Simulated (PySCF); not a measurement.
Molfile (atoms numbered from 1):
```
C6H4F2
     RDKit          3D

 12 12  0  0  0  0  0  0  0  0999 V2000
   -1.6860   -1.9996   -0.2277 F   0  0  0  0  0  0  0  0  0  0  0  0
   -0.8735   -0.9529   -0.1140 C   0  0  0  0  0  0  0  0  0  0  0  0
    0.4966   -1.1637   -0.0046 C   0  0  0  0  0  0  0  0  0  0  0  0
    1.3328   -0.0552    0.1154 C   0  0  0  0  0  0  0  0  0  0  0  0
    0.8153    1.2384    0.1250 C   0  0  0  0  0  0  0  0  0  0  0  0
   -0.5606    1.4025    0.0109 C   0  0  0  0  0  0  0  0  0  0  0  0
   -1.0693    2.6309    0.0153 F   0  0  0  0  0  0  0  0  0  0  0  0
   -1.4269    0.3222   -0.1087 C   0  0  0  0  0  0  0  0  0  0  0  0
    0.8849   -2.1828   -0.0143 H   0  0  0  0  0  0  0  0  0  0  0  0
    2.4113   -0.2027    0.2029 H   0  0  0  0  0  0  0  0  0  0  0  0
    1.4540    2.1177    0.2174 H   0  0  0  0  0  0  0  0  0  0  0  0
   -2.5035    0.4697   -0.1958 H   0  0  0  0  0  0  0  0  0  0  0  0
  1  2  1  0
  2  3  1  0
  3  4  2  0
  4  5  1  0
  5  6  2  0
  6  7  1  0
  6  8  1  0
  8  2  2  0
  3  9  1  0
  4 10  1  0
  5 11  1  0
  8 12  1  0
M  END
```

Isolated molecule, fast rotation and ring inversion assumed for equivalent nuclei, one conformer, no relativistic terms. PBE0/pcSseg-1 with gauge-including orbitals; structure optimised with PBE0-D3(BJ)/def2-SVP; PySCF 2.14.

References, each an isolated molecule treated in the same way: TMS for 13C and 1H; 19F against CFCl3.

| atoms | nucleus | count | δ (ppm) |
| --- | --- | --- | --- |
| H12 | 1H | 1 | 6.85 |
| C2/C6 | 13C | 2 | 171.3 |
| H9/H11 | 1H | 2 | 6.93 |
| F1/F7 | 19F | 2 | ? |
| C3/C5 | 13C | 2 | 115.7 |
| H10 | 1H | 1 | 7.41 |
| C8 | 13C | 1 | ? |
| C4 | 13C | 1 | 136.2 |

Complete the table.

Results:


- C8: 108.6 ppm, aromatic CH
- F1/F7: -105.9 ppm, aryl fluorine

Shifts are as computed. Against solution values, carbons near 30 ppm lie about +2 ppm off and those near 130 ppm about +5 ppm. Of 1211 compounds with measured shifts, 218 miss one by over three times the rms of a fit or turn the order of signals round; such compounds aren't used in these exercises. Unscaled 19F shifts against computed CFCl3 carry errors that often reach 10 to 50 ppm.

Timing: the PBE0/pcSseg-1 NMR shielding run behind this (12 atoms in its input) took 15 s (wall time) on one thread (processor not recorded).
